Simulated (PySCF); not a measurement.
# Circular dichroism: SMILES FC=C=C=C=C(F)C(F)(F)F, C6HF5

Geometry:
| atom | x (Å) | y (Å) | z (Å) |
| --- | --- | --- | --- |
| F1 | 4.269 | 0.539 | -0.958 |
| C2 | 3.498 | 0.492 | 0.129 |
| C3 | 2.239 | 0.143 | 0.093 |
| C4 | 1.017 | -0.194 | 0.068 |
| C5 | -0.207 | -0.527 | 0.064 |
| C6 | -1.477 | -0.839 | 0.046 |
| F7 | -1.931 | -2.096 | 0.202 |
| C8 | -2.588 | 0.174 | -0.133 |
| F9 | -3.409 | -0.146 | -1.139 |
| F10 | -3.347 | 0.292 | 0.966 |
| F11 | -2.091 | 1.388 | -0.396 |
| H12 | 4.028 | 0.774 | 1.031 |

Method: PySCF, TDDFT CAM-B3LYP/def2-SVPD circular dichroism and optical rotation, one conformer, gas phase. Geometry: GFN2-xTB.

No stereocentre is labelled: unless the shape is locked (an allene, a helicene, a hindered biaryl), the mirror image is equally populated and a measured rotation or CD is zero.

(1) Which excitations and rotatory strengths does the calculation give?

## Answers

(1) Rotatory strengths R in 10⁻⁴⁰ esu² cm², velocity form and length form (origin at the centre of mass); f in length form.
| state | E (eV) | λ (nm) | f | R (velocity) | R (length) | main |
| --- | --- | --- | --- | --- | --- | --- |
| 1 | 3.60 | 345 | 0.0002 | 0.0 | -0.1 | HOMO→LUMO 0.95 |
| 2 | 3.93 | 316 | 0.0001 | +0.5 | -0.3 | HOMO−1→LUMO+1 0.95 |
| 3 | 4.78 | 259 | 0.002 | +0.2 | +0.2 | HOMO−1→LUMO 0.52, HOMO→LUMO+1 0.46 |
| 4 | 6.14 | 202 | 2.209 | -7.9 | -7.6 | HOMO→LUMO+1 0.48, HOMO−1→LUMO 0.44 |
| 5 | 6.61 | 188 | 0.0007 | +1.0 | +1.0 | HOMO−2→LUMO 0.86 |
| 6 | 6.85 | 181 | 0.0004 | +1.1 | +1.5 | HOMO−3→LUMO+1 0.88 |
| 7 | 7.26 | 171 | 0.0007 | -1.3 | -1.3 | HOMO→LUMO+2 0.91 |
| 8 | 7.43 | 167 | 0.0006 | +1.2 | +1.1 | HOMO−1→LUMO+2 0.87 |
| 9 | 7.84 | 158 | 0.259 | -6.2 | -6.1 | HOMO−3→LUMO 0.68, HOMO−2→LUMO+1 0.18 |
| 10 | 8.01 | 155 | 0.025 | +3.8 | +3.8 | HOMO−2→LUMO+1 0.65, HOMO−3→LUMO 0.15 |
| 11 | 8.09 | 153 | 0.006 | -20.2 | -18.1 | HOMO−4→LUMO 0.73, HOMO→LUMO+3 0.12 |
| 12 | 8.12 | 153 | 0.029 | +25.5 | +23.1 | HOMO→LUMO+3 0.58, HOMO−4→LUMO 0.17 |

For state 2 the two forms differ in sign, so the sign of R isn't settled.

Among the states computed, the strongest CD band (largest |R|) is state 12. The largest dissymmetry factor in size, g = 4R/(D+G), with D and G the electric and magnetic dipole strengths, is +0.042 for state 6 (velocity form, f = 0.0003), among bands with |R| over 0.5. The mirror image has the same energies and oscillator strengths and all R with the opposite sign.

Time and hardware: the PySCF run behind this (12 atoms in its input) took 2.4 min of wall time on one thread of Arm Neoverse V1, with a peak memory of 1.1 GiB. The host was shared with other jobs, which can slow a run.
